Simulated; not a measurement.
Reactions of C₃H₁₀OSi (`C[SiH2]C(C)O`).

Gas-phase electronic energies from the program, PBE0-D4/def2-TZVP geometries. CBS: MP2 limit from def2 TZ/QZ plus the TZ coupled-cluster correction, frozen cores. This one scheme is used for every species. Triplets are unrestricted, without spin–orbit coupling. For As outer-core shells are correlated without core-valence functions, which leaves a few kJ/mol of doubt a bond. Scalar relativity is left out up to krypton. One conformer a species, not always the lowest.

**Question.** Order these by ΔE at CCSD(T)/CBS, lowest first. (Best estimate.)
A. `C[SiH2]C(C)O` + H₂ → `CC(O)[SiH3]` + CH₄
B. `C[SiH2]C(C)O` → `CCO` + `C[SiH]`
C. `C[SiH2]C(C)O` + `OB(O)O` → `C[SiH2]OB(O)O` + `CCO`
D. `C[SiH2]C(C)O` → `[CH2]` (triplet) + `CC(O)[SiH3]`
E. `C[SiH2]C(C)O` + `O[AsH2]` → `C[SiH2][AsH]O` + `CCO`
F. `C[SiH2]C(C)O` + `NC=O` → `CC(O)NC=O` + `C[SiH3]`
G. `C[SiH2]C(C)O` → `CO[SiH](C)C`
H. `C[SiH2]C(C)O` + `PS` → `CC(O)SP` + `C[SiH3]`

**Answer.** G (-151.2 kJ/mol), C (-118.5 kJ/mol), E (-47.9 kJ/mol), A (-26.1 kJ/mol), H (+3.2 kJ/mol), F (+12.5 kJ/mol), B (+214.1 kJ/mol), D (+477.1 kJ/mol).

Largest T1 diagnostic: 0.016, for `NC=O`.

Wall times of runs on species here: PBE0-D4/def2-TZVP vibrational analysis (13 runs), 0.15 s to 4.8 min each. They ran on 2 to 4 threads of various AMD EPYC, Arm Neoverse and Intel Xeon processors (where recorded). Some shared hosts; development build.
